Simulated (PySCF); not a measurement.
CHF2NOSi, SMILES O=C=N[SiH](F)F.

The structure is a stationary point at B3LYP-D3(BJ)/def2-SVP. This is a generated structure with no PubChem entry under its InChIKey; it may be hypothetical. One conformer was computed; it need not be the lowest.

Two levels are set side by side: PBE/def2-TZVP (PySCF) and r2SCAN/def2-TZVP (PySCF). Same geometry, gas phase. Differences are taken from unrounded values.

```tsv
quantity	r2SCAN
orbital gap (eV)	7.56
highest occupied level (eV)	-8.46
lowest empty level (eV)	-0.89
dipole moment (D)	1.39
mean polarisability (bohr³)	41.6
```

What does PBE give, and how far is it from r2SCAN? (The exact figures need the calculation; the answer reports its results.)


```tsv
quantity	PBE	PBE minus r2SCAN
orbital gap (eV)	6.89	-0.67
highest occupied level (eV)	-8.12	0.34
lowest empty level (eV)	-1.23	-0.34
dipole moment (D)	1.35	-0.04
mean polarisability (bohr³)	43.3	1.8
```

Rough cost on one machine, each run with all the roots and properties that it gave: r2SCAN against PBE about 4 times.
